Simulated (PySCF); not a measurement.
## Substituent chemical shifts

Parent skeleton `[CH3:1][S:2][SiH3:3]`; one hydrogen on atom 3 is replaced by X. Hydrogens on one atom are averaged.

[PySCF 2.14.0 with density-fitted response routines: coordinates at the PBE0-D3(BJ)/def2-SVP level; PBE0/pcSseg-1 with gauge-including orbitals; no relativistic terms; equivalent nuclei averaged; gas phase; one conformer]

Scale: TMS for $^{13}$C (σ = 184.41 ppm), $^{29}$Si (σ = 351.99 ppm), $^{1}$H (σ = 31.27 ppm); CS2 for $^{33}$S (σ = 495.66 ppm) (reference shieldings calculated alike).

Parent (X = H): C1 15.6, S2 -228.5, Si3 -45.9, H(C1) 1.92, H(Si3) 4.53 ppm. Effects are Δδ = δ(X) − δ(H), positive for deshielding.

(1) Give Δδ (ppm) for X = COOCH3, OCOCH3, N(SiH3)2, Ph, CH3, nPr, CONMe2.

(2) Which position responds most, and to which substituents?

Answers

(1) 
| X | SMILES | C1 | S2 | Si3 | H(C1) | H(Si3) |
| --- | --- | --- | --- | --- | --- | --- |
| COOCH3 | COC(=O)[SiH2]SC | -2.3 | +13.0 | +0.9 | +0.41 | +0.18 |
| OCOCH3 | CS[SiH2]OC(C)=O | -6.0 | +16.0 | +44.7 | -0.13 | +0.88 |
| N(SiH3)2 | CS[SiH2]N([SiH3])[SiH3] | -3.3 | +70.6 | +33.6 | +0.07 | +0.67 |
| Ph | CS[SiH2]c1ccccc1 | -2.4 | -1.4 | +24.3 | +0.16 | +0.75 |
| CH3 | C[SiH2]SC | -1.0 | +12.4 | +31.1 | +0.00 | +0.17 |
| nPr | CCC[SiH2]SC | -1.0 | +7.6 | +34.3 | +0.01 | +0.08 |
| CONMe2 | CS[SiH2]C(=O)N(C)C | -0.9 | +8.4 | +12.1 | +0.03 | +0.46 |

(2) S2: from -1.4 ppm with Ph to +70.6 ppm with N(SiH3)2.

Timing: 8 timed runs behind this (PBE0/pcSseg-1 NMR shielding; inputs of 9 to 19 atoms) took 4.7 to 75 s of wall time each (median 28 s), on one thread of various Arm Neoverse and Intel Xeon processors (where recorded). Some hosts were shared with other jobs.
